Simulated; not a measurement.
## C3H5Ge−: structure from calculated spectroscopic constants

These gas-phase data were calculated for one isomer of C3H5Ge− at PBE0-D3(BJ)/def2-SVPD (harmonic, unscaled wavenumbers; equilibrium rotational constants with average atomic masses):

| Item | Value |
| --- | --- |
| rotational constants | 8.682, 5.163, 3.798 GHz |
| all wavenumbers above 1500 cm⁻¹ | 3112, 3106, 3090, 2971, 2965 |

Candidates:

(1) `C1=[CH][GeH-][CH2]1`, a singlet
(2) `[H]/[Ge-]=[CH]/C=C`, a singlet
(3) `[H]/[Ge-]=[CH]\C=C`, a singlet
(4) `[CH2]1[CH]2[CH2][Ge-]12`, a singlet

**Question.** Which candidate do the data belong to?

**Answer.** Candidate (4). 5 modes lie between 2750 and 3290 cm⁻¹, one for each C–H bond, while (1) has 4, (2) has 4, (3) has 4.

The same quantities for all candidates:

```
     rotational constants (GHz)         wavenumbers above 1500 cm⁻¹  E above the lowest, PBE0-D3(BJ)/def2-SVPD (kcal/mol)
(1)         10.48, 4.246, 3.185  3101, 3065, 3013, 2957, 1730, 1611                                                   4.4
(2)         36.99, 1.799, 1.716  3213, 3122, 3097, 3071, 1759, 1619                                                   0.0
(3)         38.07, 1.759, 1.682  3213, 3122, 3100, 3072, 1753, 1614                                                   0.1
(4)         8.682, 5.163, 3.798        3112, 3106, 3090, 2971, 2965                                                   2.7
```

Each candidate is one conformer. Programs: an electronic-structure code.

Run times: 8 timed runs behind this (inputs of 9 atoms) took 60 s to 6.2 min of wall time each (median 2.3 min), on 2 threads of Intel Xeon at 2.5 GHz (Skylake/Cascade Lake). Launch command: `dft run input.yaml --threads 2 --pin off --max-ram 4350MiB --events-out events.jsonl --progress --plain --runs-dir runs`. The hosts were shared, so the times are rough. The program was a development build.
